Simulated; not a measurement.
`BBO[SiH](C)F` + `BO` → `BO[SiH](C)F` + `BBO`  (ligand exchange at the Si–O bond)

Calculated with an electronic-structure code (gas phase, PBE0-D4/def2-TZVP geometries, no zero-point term in ΔE). CBS: MP2 limit from def2 TZ/QZ plus the TZ coupled-cluster correction, frozen cores. This one scheme is used for every species. Functionals use def2-TZVPP. One conformer a species, not always the lowest.

`BBO[SiH](C)F`:

Z-matrix (Å, degrees):
```
Si
C 1 1.842
F 1 1.595 2 109.2
O 1 1.646 2 109.2 3 116.8
H 1 1.482 2 114.5 3 -120.2
H 2 1.092 1 110.7 3 60.1
H 2 1.093 1 110.5 3 -180.0
H 2 1.092 1 110.6 3 -60.1
B 4 1.360 1 131.6 2 140.1
B 9 1.670 4 123.6 1 177.4
H 9 1.216 4 118.0 1 -3.0
H 10 1.200 9 122.0 4 91.6
H 10 1.199 9 121.9 4 -93.1
```

`BO`:

Z-matrix (Å, degrees):
```
B
O 1 1.348
H 1 1.196 2 116.8
H 1 1.202 2 120.7 3 -180.0
H 2 0.961 1 113.5 3 180.0
```

`BO[SiH](C)F`:

Z-matrix (Å, degrees):
```
Si
O 1 1.648
F 1 1.594 2 106.8
C 1 1.841 2 109.1 3 118.2
H 1 1.481 2 109.5 3 -115.9
B 2 1.349 1 132.4 3 102.9
H 4 1.093 1 110.6 2 63.5
H 4 1.092 1 110.6 2 -56.4
H 4 1.092 1 110.7 2 -176.6
H 6 1.198 2 118.1 1 -178.1
H 6 1.203 2 120.0 1 2.3
```

`BBO`:

Z-matrix (Å, degrees):
```
B
B 1 1.671
H 1 1.200 2 122.0
H 1 1.200 2 122.0 3 -174.5
O 2 1.357 1 123.3 3 -92.7
H 2 1.214 1 118.1 3 87.3
H 5 0.960 2 113.4 1 -180.0
```

```json
{"level": "PBE-D4", "ΔE (kcal/mol)": "0.5", "difference from CCSD(T)/CBS": "0.1"}
{"level": "B2PLYP", "ΔE (kcal/mol)": "0.3", "difference from CCSD(T)/CBS": "-0.1"}
{"level": "HF/def2-TZVPP", "ΔE (kcal/mol)": "0.0", "difference from CCSD(T)/CBS": "-0.4"}
{"level": "MP2/def2-TZVPP", "ΔE (kcal/mol)": "0.4", "difference from CCSD(T)/CBS": "0.0"}
{"level": "CCSD/def2-TZVPP", "ΔE (kcal/mol)": "0.3", "difference from CCSD(T)/CBS": "-0.1"}
{"level": "HF/def2-QZVPP", "ΔE (kcal/mol)": "0.0", "difference from CCSD(T)/CBS": "-0.4"}
{"level": "MP2/def2-QZVPP", "ΔE (kcal/mol)": "0.4", "difference from CCSD(T)/CBS": "0.0"}
{"level": "HF/CBS(def2)", "ΔE (kcal/mol)": "0.0", "difference from CCSD(T)/CBS": "-0.4"}
{"level": "MP2/CBS(def2)", "ΔE (kcal/mol)": "0.4", "difference from CCSD(T)/CBS": "0.0"}
{"level": "CCSD/CBS(def2)", "ΔE (kcal/mol)": "0.3", "difference from CCSD(T)/CBS": "-0.1"}
{"level": "CCSD(T)/CBS", "ΔE (kcal/mol)": "0.4", "difference from CCSD(T)/CBS": "0"}
```

Largest T1 diagnostic among the species: 0.014.

CCSD(T)/CBS has its own doubt, a few kJ/mol and more with outer-core shells, so smaller differences from it don't rank the levels.

Wall times of runs on species here (5 to 13 atoms): PBE-D4/def2-TZVPP single point (4 runs), 0.75 to 3.3 s each on 2 to 4 threads; PBE0-D4/def2-TZVPP single point (4 runs), 0.65 to 4.1 s each on 2 to 4 threads; MP2/def2-QZVPP single point (3 runs), 6.5 to 36 s each on 2 to 4 threads; PBE0-D4/def2-TZVP vibrational analysis (3 runs), 13 s to 3.7 min each on 2 to 4 threads; CCSD(T)/def2-QZVPP single point, 37 s on 2 threads; CCSD(T)/def2-TZVPP single point (4 runs), 2.5 s to 18 min each on 2 to 4 threads. They ran on Arm Neoverse V1 or Arm Neoverse V2 (where recorded). Some hosts were shared, so the times are rough. The program was a development build.
